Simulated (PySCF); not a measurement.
B(F)3(OMe2) (C₂H₆BF₃O), SMILES COC.FB(F)F (of its parts, which are bonded in the computed structure), neutral, multiplicity 1.

Coordinates come from a PBE-D3(BJ)/def2-SVP optimisation. The isomer is the one that the SMILES or the coordinates give; other isomers of the formula were not compared.

Computed with PBE/def2-TZVP (PySCF).

Isolated molecule, no solvent.

Problem. Estimate the frontier levels, gap, dipole moment and polarisability. (Estimate from the structure and the level; the computed values follow.)

Solution. 
- highest occupied level: -7.83 eV
- lowest empty level: -0.18 eV
- orbital gap: 7.65 eV
- dipole moment: 4.99 D
- quadrupole, principal values (traceless, Buckingham form, about the centre of nuclear charge): -5.04, 1.95, 3.09 D·Å
- mean static polarisability: 47.5 bohr³ (7.04 Å³)
- polarisability, principal values: 42.6, 49.4, 50.5 bohr³
